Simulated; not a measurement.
Co(sacsac)3 (C15H21CoS6). Charge 0, multiplicity 3. Geometry PBE-D4/def2-SVP; atoms count from 1.

```xyz
43

Co    0.593   -0.284   -0.020
S     0.844    0.282   -2.302
C     0.169   -0.944   -3.271
C    -0.446   -0.481   -4.572
C     0.130   -2.319   -2.971
C     0.711   -3.021   -1.900
C     0.699   -4.531   -1.936
S     1.457   -2.359   -0.511
H    -1.524   -0.252   -4.414
H     0.033    0.450   -4.936
H    -0.378   -1.260   -5.359
H    -0.342   -2.954   -3.741
H    -0.213   -4.910   -1.425
H     1.568   -4.954   -1.395
H     0.695   -4.916   -2.976
S     0.044    1.803    0.407
C    -1.620    2.150    0.356
C    -1.948    3.620    0.506
C    -2.695    1.262    0.181
C    -2.714   -0.130   -0.020
C    -4.069   -0.802   -0.082
S    -1.401   -1.193   -0.193
H    -2.838    3.767    1.152
H    -1.098    4.188    0.930
H    -2.184    4.059   -0.488
H    -3.693    1.734    0.221
H    -4.548   -0.793    0.921
H    -3.990   -1.854   -0.415
H    -4.746   -0.258   -0.774
S     2.789    0.392    0.151
C     3.049    1.275    1.590
C     4.178    2.275    1.509
C     2.337    1.165    2.797
C     1.382    0.209    3.193
C     0.867    0.258    4.613
S     0.727   -1.027    2.221
H     4.656    2.436    2.496
H     4.948    1.957    0.779
H     3.785    3.254    1.155
H     2.644    1.874    3.585
H     1.604    0.716    5.302
H     0.603   -0.753    4.981
H    -0.062    0.868    4.654
```

Single mean-field runs in def2-TZVP are fitted with def2-universal-jkfit. The charge 0 triplet is spin-contaminated (final ⟨S²⟩ up to 2.13, 2.00 for a pure state). At PBE0-D4/def2-TZVP a singlet of charge 0 lies 0.83 eV below the triplet, each at its own geometry.

**Question.** Estimate the Mulliken populations of the heavy atoms from the PBE0/def2-TZVP orbitals of the program.

**Answer.** 
| atom | charge (e) | spin (α − β) | d electrons |
| --- | --- | --- | --- |
| Co1 | -0.28 | 1.74 | 7.78 |
| S2 | -0.13 | 0.15 | – |
| C3 | 0.21 | 0.02 | – |
| C4 | -0.38 | 0.00 | – |
| C5 | -0.36 | 0.00 | – |
| C6 | 0.21 | 0.03 | – |
| C7 | -0.39 | 0.00 | – |
| S8 | -0.07 | -0.03 | – |
| S16 | -0.05 | -0.02 | – |
| C17 | 0.20 | -0.02 | – |
| C18 | -0.38 | 0.00 | – |
| C19 | -0.33 | 0.03 | – |
| C20 | 0.19 | -0.02 | – |
| C21 | -0.38 | 0.00 | – |
| S22 | -0.05 | -0.02 | – |
| S30 | -0.07 | -0.03 | – |
| C31 | 0.21 | 0.03 | – |
| C32 | -0.39 | 0.00 | – |
| C33 | -0.36 | 0.00 | – |
| C34 | 0.22 | 0.02 | – |
| C35 | -0.38 | 0.00 | – |
| S36 | -0.14 | 0.15 | – |
Mulliken values depend strongly on the basis.

**Question.** Where does the spin sit?

**Answer.** Summed by element: Co 1.74, S 0.19, C 0.06, H 0.01, of 2 unpaired in all. Largest on single atoms: Co1 1.74, S2 0.15, S36 0.15.

**Question.** And the Mayer bond orders between heavy atoms (over 0.3)?

**Answer.** Co1–S2 0.69 (2.37 Å); Co1–S8 0.77 (2.30 Å); Co1–S16 0.82 (2.20 Å); Co1–S22 0.82 (2.20 Å); Co1–S30 0.77 (2.30 Å); Co1–S36 0.70 (2.37 Å); S2–C3 1.43 (1.70 Å); C3–C4 0.96 (1.51 Å); C3–C5 1.36 (1.41 Å); C5–C6 1.40 (1.41 Å); C6–C7 0.95 (1.51 Å); C6–S8 1.36 (1.71 Å); S16–C17 1.42 (1.70 Å); C17–C18 0.95 (1.51 Å); C17–C19 1.39 (1.41 Å); C19–C20 1.38 (1.41 Å); C20–C21 0.95 (1.51 Å); C20–S22 1.43 (1.70 Å); S30–C31 1.36 (1.71 Å); C31–C32 0.95 (1.51 Å); C31–C33 1.40 (1.41 Å); C33–C34 1.36 (1.41 Å); C34–C35 0.95 (1.51 Å); C34–S36 1.42 (1.70 Å).
